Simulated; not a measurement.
Results of a calculation; reference values are marked as such.
Rn60+, configuration [Ar] 3d8. Code: a radial shooting solver on a logarithmic mesh with Libxc functionals. Model: Dirac Kohn-Sham, BLYP, spin-unpolarised, spherical densities, finite nucleus; open shells fill j = l - 1/2 first; Fermi nuclear charge, rms radius 5.6915 fm.

Normalised radial functions P(r) = r R(r) (large component), r in bohr:

```
   r/bohr * 3s1/2, o 3p1/2 (the largest magnitude, 2.81, reaches the edge; | marks zero, & curves that meet)
0.0009349                             |o  *
 0.001329                             |o    *
  0.00189                             |o     *
 0.002688                             | o     *
 0.003821                             |  o      *
 0.005477                             |   o     *
 0.007788                             |     o   *
  0.01107                             |      * o
  0.01575                             | *         o
  0.02239                       *     |              o
  0.03184                *            |               o
  0.04527             *               |          o
  0.06489                      *     o|
  0.09226           o                 |          *
   0.1312  o                          |                         *
   0.1865       o                     |                       *
   0.2652                    o        |         *
   0.3771                           o | *
   0.5363                             &
   0.7686                             &
```

3s1/2: eigenvalue -7926.9 eV, 2 radial nodes at r = 0.0176, 0.0751 bohr, <r> = 0.158 bohr, 90 % of the charge inside 0.232 bohr. 3p1/2: eigenvalue -7650.2 eV, 1 radial node at r = 0.0630 bohr, <r> = 0.148 bohr, 90 % of the charge inside 0.223 bohr.

Run time: the calculation behind this took 0.07 s of wall time on one thread (processor not recorded).
